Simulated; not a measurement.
Input (SVWN5/def2-TZVPD):

Input:
```yaml
crystal:
  periodic: [false, false, false]
  atoms:
    - {symbol: Au, position_ang: [-0.00000000, -0.00000000, -0.39734904]}
    - {symbol: Cl, position_ang: [0.00000000, 0.00000000, 1.84650434]}
basis:
  gaussian:
    orbitals: def2-TZVPD
hamiltonian:
  xc: {name: SVWN5}
total_charge: 1
magnetization: {spin_polarized: true, initial_magnetization: 1}
output: {forces: true}
```

Output:

```
Functional definition: SVWN5
integrals: 0.02 GiB planned
648 factors; their error is unknown
mean field: 0.24 GiB planned
mean field evaluation 1: about -16156.4338 eV, gradient 3.5e1 eV
mean field evaluation 2: about -16129.9205 eV, gradient 8.6e1 eV
mean field evaluation 4: about -16160.1958 eV, gradient 9.6e0 eV
mean field evaluation 8: about -16160.6909 eV, gradient 2.7e0 eV
mean field evaluation 16: about -16160.7206 eV, gradient 4.4e-2 eV
mean field evaluation 32: about -16155.9932 eV, gradient 2.1e1 eV
mean field evaluation 64: about -16160.1958 eV, gradient 1.5e0 eV
mean field evaluation 96: about -16160.6361 eV, gradient 9.4e-1 eV
mean field -16160.72061868 eV, -593.8955286065 hartree, gradient 7.9e-6 eV, S^2 0.752292; 10 other end points of the search recorded, 0 dependent functions left out
the calculation of the forces begins
reference -16160.72065254 eV, -593.8955298510 hartree; 18, 17 occupied and 71, 72 virtual orbitals, 648 factors
Total energy: -16160.72065254 eV, -593.8955298510 hartree
Atom 0 at    -0.000000    -0.000000    -0.397349 Å, force    -0.000000    -0.000000     1.221732 eV/Å
Atom 1 at     0.000000     0.000000     1.846504 Å, force     0.000000    -0.000000    -1.221732 eV/Å
Dipole moment:     0.000000     0.000000     0.058022 e Å
```

The spin state was set by rule; other spins were not relaxed.
